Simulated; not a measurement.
Results of a calculation; reference values are marked as such.
Neutral nobelium inside a hard spherical wall (all orbitals vanish at R), configuration held at [Rn] 5f14 7s2 and not refilled when levels cross. Code: a radial shooting solver on a logarithmic mesh with Libxc functionals. Model: scalar-relativistic Kohn-Sham, PBE, spin-polarised, spherical densities, point nucleus. Eigenvalues in eV for spin up, with the zero of energy where the potential of the charges vanishes at infinity; a dash marks a level that is unbound or too diffuse for the functional's potential to be trusted. A positive occupied level is held by the wall or, in an anion where self-interaction has pushed it up, behind a barrier. The pressure on the wall is -dE/dV.

R (bohr)  E (hartree)  kinetic (hartree)    e(6s)    e(6p)   e(5f)   e(7s)  e(7p, empty)  e(6d, empty)  pressure (GPa)
free      -36592.4932          45546.736  -64.007  -25.603  -5.779  -4.128             -             -               0
15        -36592.4932          45546.736  -64.006  -25.602  -5.778  -4.127        -0.759        -0.231        < 0.0001
12        -36592.4930          45546.739  -63.989  -25.585  -5.761  -4.114        -0.646        -0.173         0.00304
8         -36592.4825          45546.826  -63.541  -25.144  -5.320  -3.707         0.559         0.455           0.386
5         -36592.2749          45547.881  -60.683  -22.424  -2.479   0.514         8.916         4.272            22.0
2.5       -36584.9588          45579.253  -34.667    5.042  26.529  74.573        114.10        46.446            5580
2         -36570.3033          45635.532   -3.875   44.068  59.448  177.45        240.44        101.95           30600
1.5       -36509.4147          45851.453   100.87   181.21  148.18  490.36        601.75        279.65          257000

Run times: 8 timed runs behind this took 0.48 to 0.62 s of wall time each (median 0.57 s), on one thread (processor not recorded).
